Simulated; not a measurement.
Reactions of CH₆FNOSi, SMILES `C[Si](N)(O)F`.

Gas-phase electronic energies from the program, PBE0-D4/def2-TZVP geometries. CCSD(T)/CBS is the MP2 limit (def2-TZVPP, def2-QZVPP) plus CCSD(T) − MP2 in def2-TZVPP, frozen cores. This one scheme is used for every species. For Br, Se outer-core shells are correlated without core-valence functions, which leaves a few kJ/mol of doubt a bond. Scalar relativity is left out up to krypton. Each species was taken in one conformer, which may not be the lowest.

(1) Order these by ΔE at CCSD(T)/CBS, lowest first. (An estimate is asked.)
A. `C[Si](N)(O)F` + CH₄ → `C[Si](C)(N)F` + H₂O
B. `C[Si](N)(O)F` + BH₃ → `B[Si](C)(N)F` + H₂O
C. `C[Si](N)(O)F` + `B[S][AlH2]` → `BS[Si](N)(O)F` + `[CH3][AlH2]`
D. `C[Si](N)(O)F` + `P[SiH2][SeH]` → `C[Si](N)(F)P` + `O[SiH2][SeH]`
E. `C[Si](N)(O)F` + CH₃OH → `CO[Si](C)(O)F` + NH₃
F. `C[Si](N)(O)F` + HCl → `N[Si](O)(F)Cl` + CH₄
G. `C[Si](N)(O)F` + HBr → `C[Si](N)(O)Br` + H–F
H. `C[Si](N)(O)F` → `C[Si]F` + `NO`

Largest T1 diagnostic: 0.014, for `C[Si]F`.

Answers

(1) F (-24.4 kcal/mol), E (-12.1 kcal/mol), D (+5.8 kcal/mol), G (+11.4 kcal/mol), C (+14.8 kcal/mol), A (+27.1 kcal/mol), B (+33.3 kcal/mol), H (+149.1 kcal/mol).

Wall-clock times of runs on species here: PBE0-D4/def2-TZVP vibrational analysis (18 runs), 0.8 s to 3.4 min each. They ran on 2 to 4 threads of various AMD EPYC, Arm Neoverse and Intel Xeon processors (where recorded). Some shared hosts; development build.
